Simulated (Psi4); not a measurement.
MP2, SCS-MP2 and SOS-MP2 from spin components

System: C4H5F (SMILES F[C@H]1C=CC1), singlet, at a GFN2-xTB geometry. Level: MP2/cc-pVDZ (Psi4 1.11). Sums are taken with unrounded values, so a last digit can differ.

Psi4 was given this input:
```
memory 2 GB

molecule mol {
0 1
  F    -1.487464    0.670868    0.469145
  C    -0.528210    0.183788   -0.384197
  C     0.854254    0.762915   -0.238220
  C     1.400110   -0.410091    0.069947
  C     0.099990   -1.168020    0.041600
  H    -0.960660    0.212532   -1.389050
  H     1.217321    1.765228   -0.360652
  H     2.403477   -0.741253    0.262912
  H     0.019871   -1.975952   -0.683825
  H    -0.249691   -1.509923    1.013521
}

set basis cc-pvdz
set reference rhf
set freeze_core true

energy('mp2')
print_variables()
```

It gave an SCF energy of -253.769993 Eh, a same-spin correlation energy of -0.180948 Eh and an opposite-spin one of -0.533699 Eh.

Task: Work out the MP2, SCS-MP2 (6/5 and 1/3) and SOS-MP2 (1.3 and 0) correlation and total energies.

Result: MP2: -0.533699 + (-0.180948) = -0.714647 Eh, total -254.484640 Eh, as the program printed. SCS-MP2: 1.2 × (-0.533699) + (-0.180948)/3 = -0.700754 Eh, total -254.470747 Eh. SOS-MP2: 1.3 × (-0.533699) = -0.693808 Eh, total -254.463801 Eh. Opposite spins carry 75 % of the MP2 correlation; same-spin pairs are already kept apart by exchange.
